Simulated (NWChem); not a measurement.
```tsv
	SMILES	formula	geometry optimised at
A	[F][Pb][I]	PbIF, singlet	PBE0/def2-SVP
B	O[SiH2][Si@@H](O)F	Si2H5O2F	PBE-D3(BJ)/def2-SVP
C	[Cl][AlH][I]	AlHICl	PBE0/def2-SVP
D	[OH][Al]([SH])[SH]	AlH3S2O	PBE0/def2-SVP
```

**Question.** Rank by vertical ionisation energy (ΔSCF), lowest first, as NWChem gives it at BHandHLYP/def2-SVP; def2 core potentials past Kr. Flexible species stand in one conformer each, which need not be the lowest.

**Answer.** A (9.43 eV), D (9.70 eV), C (10.22 eV), B (10.53 eV)
